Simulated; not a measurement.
`BOC[SiH](F)F` + H–F → `FC[SiH](F)F` + `BO`  (substitution at a C–O bond)

Isolated molecules relaxed with PBE0-D4/def2-TZVP; ΔE leaves out vibrations. CBS: MP2 limit from def2 TZ/QZ plus the TZ coupled-cluster correction, frozen cores. This one scheme is used for every species. DFT in def2-TZVPP. One conformer a species, not always the lowest.

| level | ΔE (eV) |
| --- | --- |
| PBE-D4 | 0.06 |
| ωB97X-V | 0.03 |
| PBE0 | 0.04 |
| SCS-MP2/def2-QZVPP | 0.12 |

(1) What does CCSD(T)/CBS give? (An estimate is asked.)

Largest T1 diagnostic among the species: 0.014.

Answers

(1) The calculation gave: +0.14 eV. The listed levels differ from it by -0.08, -0.11, -0.10, -0.02 eV.

The D4 term adds +0.08 eV with B3LYP and +0.04 eV with PBE0; it sums over pairs of atoms, weighted by their polarisabilities, and B3LYP, whose exchange is more repulsive, gets the larger term. In def2-TZVPP, CCSD(T) changes the Hartree–Fock value by +0.17 eV (the triples alone add +0.02 eV) and MP2 changes it by +0.22 eV.

B3LYP here is the variant with VWN-RPA as its local correlation; programs differ in this.

CCSD(T)/CBS has its own doubt, a few kJ/mol and more with outer-core shells, so smaller differences from it don't rank the levels.

Wall-clock times of runs on species here (2 to 11 atoms): PBE-D4/def2-TZVPP single point (4 runs), 0.2 to 2.8 s each; CCSD(T)/def2-TZVPP single point (4 runs), 0.25 s to 2.5 min each. They ran on 2 to 4 threads of Arm Neoverse V1 or Intel Xeon Platinum 8488C (where recorded). Some hosts were shared, and the program was a development build.
